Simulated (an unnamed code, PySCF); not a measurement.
This unnamed-code input computes a CAM-B3LYP/def2-TZVPD energy:

Unnamed-code input:
```yaml
crystal:
  periodic: [false, false, false]
  atoms:
    - {symbol: C, position_ang: [1.58093010, 0.04953942, -0.02995235]}
    - {symbol: C, position_ang: [0.13464178, 0.21458987, 0.11555594]}
    - {symbol: C, position_ang: [-1.00848071, 0.68539638, 0.42164528]}
    - {symbol: C, position_ang: [-1.20181285, -0.59983899, -0.29285054]}
    - {symbol: H, position_ang: [1.92310216, -0.86717315, 0.45622775]}
    - {symbol: H, position_ang: [1.86685404, -0.00290909, -1.08319088]}
    - {symbol: H, position_ang: [2.09874659, 0.89600882, 0.42635425]}
    - {symbol: H, position_ang: [-1.43097948, -1.51079291, 0.25645335]}
    - {symbol: H, position_ang: [-1.48939321, -0.61325378, -1.34223451]}
basis:
  gaussian:
    orbitals: def2-TZVPD
hamiltonian:
  xc: {name: CAM-B3LYP}
magnetization: {spin_polarized: true, initial_magnetization: 1}
output: {forces: true}
```

Task: Write the same calculation for PySCF and say what it gives.

Result: 
```python
from pyscf import gto, scf, dft

mol = gto.M(
    atom='''
    C     1.58093010    0.04953942   -0.02995235
    C     0.13464178    0.21458987    0.11555594
    C    -1.00848071    0.68539638    0.42164528
    C    -1.20181285   -0.59983899   -0.29285054
    H     1.92310216   -0.86717315    0.45622775
    H     1.86685404   -0.00290909   -1.08319088
    H     2.09874659    0.89600882    0.42635425
    H    -1.43097948   -1.51079291    0.25645335
    H    -1.48939321   -0.61325378   -1.34223451
    ''',
    basis='def2-tzvpd',
    charge=0,
    spin=1,
    verbose=4,
)

mf = dft.UKS(mol, xc='camb3lyp').density_fit(auxbasis='def2-universal-jkfit')
mf.grids.level = 3
mf.conv_tol = 1e-9
mf.max_cycle = 100
mf.max_memory = 1500
mf.kernel()
if not mf.converged:
    mf = mf.newton()
    mf.kernel(mf.make_rdm1())
for _ in range(2):
    mo, _, stable, _ = mf.stability(return_status=True)
    if stable:
        break
    mf.kernel(mf.make_rdm1(mo, mf.mo_occ))
mf.analyze()
```
It gives -155.22411 Eh, and the unnamed code -155.22403 Eh, a difference of 0.08 mEh, from the treatment of integrals and grids.
